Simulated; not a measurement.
All-electron atom: Te2+ in [Kr] 4d9 5s2 5p2 4f1 (not the ground configuration).

Calculated with a radial shooting solver on a logarithmic mesh with Libxc functionals: scalar-relativistic Kohn-Sham, r2SCAN, spin-polarised, spherical densities, finite nucleus; open shells are filled with parallel spins first (spin-orbit coupling, left out, can overturn this in heavy ions); meta-GGA in the generalised Kohn-Sham scheme; Fermi nuclear charge, rms radius 4.7423 fm.

Energy parts (eV):
total: -184818.858
kinetic: 193649.967
electron-nucleus: -445597.493
Hartree: 71888.627
exchange-correlation: -4759.960

Orbitals (lengths in bohr, moments of r in powers of bohr; <r^-3> diverges for s and p1/2; r(max) is where P^2 peaks):
orbital,occ.,eigenvalue (eV),<r^-3>,r(max)
1s up,1,-31717.04,-,0.01794
1s down,1,-31716.92,-,0.01794
2s up,1,-4908.148,-,0.1013
2s down,1,-4907.657,-,0.1013
2p up,3,-4406.293,5396,0.08125
2p down,3,-4405.856,5396,0.08125
3s up,1,-1008.710,-,0.2921
3s down,1,-1008.523,-,0.2922
3p up,3,-844.5040,1026,0.2859
3p down,3,-844.2385,1025,0.2859
3d up,5,-596.7850,140.7,0.2381
3d down,5,-596.3261,140.6,0.2382
4s up,1,-199.3187,-,0.7002
4s down,1,-197.6151,-,0.7002
4p up,3,-147.8249,195.5,0.7357
4p down,3,-146.1237,195.4,0.7358
4d up,5,-72.1813,20.38,0.8028
4d down,4,-70.3926,20.47,0.8029
5s up,1,-39.0775,-,1.715
5s down,1,-35.9215,-,1.706
5p up,2,-27.3783,25.01,1.955
5p down,0,-23.9779,26.08,1.945
5d up,0,-12.7266,1.747,2.682
6s up,0,-11.8430,-,4.125
5d down,0,-7.6418,2.435,2.470
4f up,1,-6.8594,0.3246,2.556

The highest occupied level is 4f up at -6.859 eV. The configuration is held as typed, so some empty levels lie below it. The electron density at the nucleus is 2.349e+05 e/bohr^3 (large components only).

Cost: the run behind this needed 0.23 s (wall time) on one thread (processor not recorded).
